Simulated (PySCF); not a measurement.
## Working with the constants of ThP

PBE constants of ThP, doublet, about 0.2 electrons in the 5f shell (Mulliken) (Th ANO-RCC-VDZP, P ANO-RCC-VDZP; spin-free X2C with a Gaussian nucleus (PySCF 2.14); masses 232.0380 and 30.9738 u):

- ωe: 448.7 cm⁻¹
- ωexe: 0.912 cm⁻¹
- Be: 0.10546 cm⁻¹
- αe: 0.000295 cm⁻¹
- De to Th (6d2 7s2) + P: 4.66 eV

**Question.** What force constant and bond length do these constants imply?

**Answer.** Reduced mass μred = 27.326 u; k = 5.8918×10⁻⁷·μred·ωe² (u, cm⁻¹, mdyn/Å) = 3.24 mdyn/Å; Re = √(16.8576/(μred·Be)) (u, cm⁻¹, Å) = 2.419 Å.

**Question.** Estimate the centrifugal constant D from the Kratzer relation and find the Dunham coefficient a1.

**Answer.** D = 4Be³/ωe² = 2.33e-08 cm⁻¹; a1 = −1 − αeωe/(6Be²) = -2.98.

Spin–orbit coupling is left out, which matters for elements this heavy, above all for dissociation energies. With d or f electrons several states lie close, and the lowest PBE0 determinant need not be the measured ground state.
